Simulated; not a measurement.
The numbers below are computed, except where a source is named.
Question: Ionisation of the berkelium ion Bk+, [Rn] 5f9 7s1, to Bk2+, [Rn] 5f9, under several functionals. Scalar-relativistic Kohn-Sham, spin-polarised, spherical densities, finite nucleus; open shells are filled with parallel spins first (spin-orbit coupling, left out, can overturn this in heavy ions); a radial shooting solver on a logarithmic mesh with Libxc functionals. The NIST Atomic Spectra Database gives 11.9 eV (semi-empirical). Rank these functionals by the error of their Delta-SCF ionisation energy: PBEsol; exchange-only r2SCAN; Wu-Cohen GGA; SOGGA; MS2 meta-GGA.

Answer: From best to worst: exchange-only r2SCAN 11.550 eV (-0.350); SOGGA 12.343 eV (+0.443); MS2 meta-GGA 12.377 eV (+0.477); PBEsol 12.434 eV (+0.534); Wu-Cohen GGA 12.434 eV (+0.534). Open shells are spherical and high-spin; term and fine-structure splittings are not resolved. Spin-orbit splitting is averaged out at the scalar-relativistic level.

Cost: 10 timed runs behind this took 0.4 to 0.5 s of wall time each (median 0.46 s), on one thread (processor not recorded).
